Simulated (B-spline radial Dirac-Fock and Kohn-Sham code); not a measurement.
## Pa³⁺: non-radiative channels of the M5 vacancy

System: Pa³⁺ in the configuration [Rn] 5f2, inside a Watson sphere of charge -3 and radius 2 Å (a model of the Madelung potential; inside it an electron's potential energy is raised by 21.6 eV).

The computed values come from a B-spline atomic structure program: independent-particle rates on relativistic LDA orbitals of the hole state (multipoles up to L = 3, Coulomb Auger matrix elements, transition energies from Dirac-Fock). Kinetic energies are configuration averages from the vacuum level; the two-hole energies are estimated from single-hole states.

```tsv
transition	kinetic energy (eV)	width (meV)	share (%)
M5-N1N5	1294.5	113	3.3
M5-N2N5	1455.6	115	3.3
M5-N3N5	1677.5	167	4.9
M5-N4N5	1934.3	240	7.0
M5-N5N5	1975.3	265	7.7
M5-N4N7	2287.7	144	4.2
M5-N5N6	2318.3	223	6.5
M5-N5N7	2330.7	361	10.5
M5-N6N7	2671.1	626	18.2
M5-N7N7	2682.1	428	12.4
```

The listed channels hold 78 % of the non-radiative rate. Summed by principal shells, of 3.44 eV in all: MNN 84.6 %, MNO 13.9 %, MOO 0.7 %, MNP 0.7 %.
